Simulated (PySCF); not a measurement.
## Nuclear quadrupole coupling in `C=NC1=CCOS(=O)(=O)C1`

Species: C₅H₇NO₃S.
Geometry (GFN2-xTB, Å), atoms numbered from 1 in this order:
```
atom  x, y, z in Å
C1     2.8826   -0.3613   -0.0724
N2     1.9629   -0.0508    0.7230
C3     0.6180   -0.0510    0.3879
C4     0.0202   -1.0828   -0.2131
C5    -1.4454   -1.1990   -0.4843
O6    -2.2170   -0.2129    0.1736
S7    -1.6504    1.2671   -0.0734
O8    -2.5559    2.1750    0.5421
O9    -1.3371    1.4263   -1.4587
C10   -0.1229    1.1528    0.8809
H11    3.8953   -0.3728    0.3031
H12    2.7304   -0.6043   -1.1262
H13    0.6095   -1.9304   -0.5317
H14   -1.6090   -1.1117   -1.5686
H15   -1.8346   -2.1643   -0.1442
H16    0.4514    2.0617    0.7246
H17   -0.4051    1.0705    1.9276
```

Field gradients from the PBE0/pcSseg-1 density (PySCF, non-relativistic), principal values in atomic units, ordered |Vxx| ≤ |Vyy| ≤ |Vzz|:

```csv
atom,Vxx,Vyy,Vzz
N2,0.3475,0.7578,-1.1052
O6,-0.0154,-1.7489,1.7643
S7,-0.2981,-0.5775,0.8757
O8,-0.5204,-0.7840,1.3043
O9,-0.5399,-0.7390,1.2789
```

Task: Find the asymmetry η = (Vxx − Vyy)/Vzz and the couplings χ = eQV/h (234.96 MHz × Q in barn × V in au), with Q(14N) = 0.02044 b, Q(17O) = −0.0256 b, Q(33S) = −0.0678 b.

Result: 
```tsv
atom	environment	nucleus	η	χzz (MHz)	χxx (MHz)	χyy (MHz)
N2	imine nitrogen	14N	0.37	-5.31	1.67	3.64
O6	oxygen bonded to C and S	17O	0.98	-10.61	0.09	10.52
S7	sulfonyl sulfur	33S	0.32	-13.95	4.75	9.20
O8	sulfonyl oxygen	17O	0.20	-7.85	3.13	4.72
O9	sulfonyl oxygen	17O	0.16	-7.69	3.25	4.45
```

At O6 η is above 0.9: Vyy and Vzz are nearly equal in size and opposite in sign, so a small change could swap them and flip the sign of χzz. The tensor is traceless: Vxx + Vyy + Vzz = 0.

Task: What is Vzz at O6 in SI units (1 au = 9.71736 × 10²¹ V/m²)?

Result: 1.7643 au = 17.145 × 10²¹ V/m².

Task: And the gradient at the other heavy atoms, for which no coupling is worked out here?

Result: 
```json
{"atom": "C1", "environment": "imine carbon", "Vzz (au)": "0.416", "η": "0.23"}
{"atom": "C3", "environment": "vinylic carbon bearing nitrogen", "Vzz (au)": "-0.216", "η": "0.79"}
{"atom": "C4", "environment": "alkene CH carbon", "Vzz (au)": "0.191", "η": "0.61"}
{"atom": "C5", "environment": "sp3 carbon bound to oxygen", "Vzz (au)": "0.461", "η": "0.21"}
{"atom": "C10", "environment": "sp3 carbon bound to sulfur", "Vzz (au)": "0.208", "η": "0.50"}
```

Task: What couplings would deuterons (Q(2H) = 0.00286 b) have in place of the hydrogens, at this geometry?

Result: 
| atom | bonded to | bond length (Å) | Vzz (au) | η | χzz (kHz) |
| --- | --- | --- | --- | --- | --- |
| H11 | C1 | 1.080 | 0.3215 | 0.03 | 216 |
| H12 | C1 | 1.092 | 0.2985 | 0.03 | 201 |
| H13 | C4 | 1.080 | 0.3268 | 0.09 | 220 |
| H14 | C5 | 1.100 | 0.2759 | 0.09 | 185 |
| H15 | C5 | 1.095 | 0.2885 | 0.08 | 194 |
| H16 | C10 | 1.086 | 0.3069 | 0.03 | 206 |
| H17 | C10 | 1.087 | 0.3060 | 0.02 | 206 |

Isolated species at its GFN2-xTB geometry (one conformer only). GFN2-xTB bond lengths can be off by several hundredths of an ångström, more for odd bonds, and the gradients follow them. These gradients aren't converged with respect to the basis.

Time and hardware: the PBE0/pcSseg-1 NMR shielding run behind this (17 atoms in its input) took 39 s (wall time) on one thread of Intel Xeon Platinum 8375C, with a peak memory of 0.97 GiB. The host was shared with other jobs, which can slow a run.
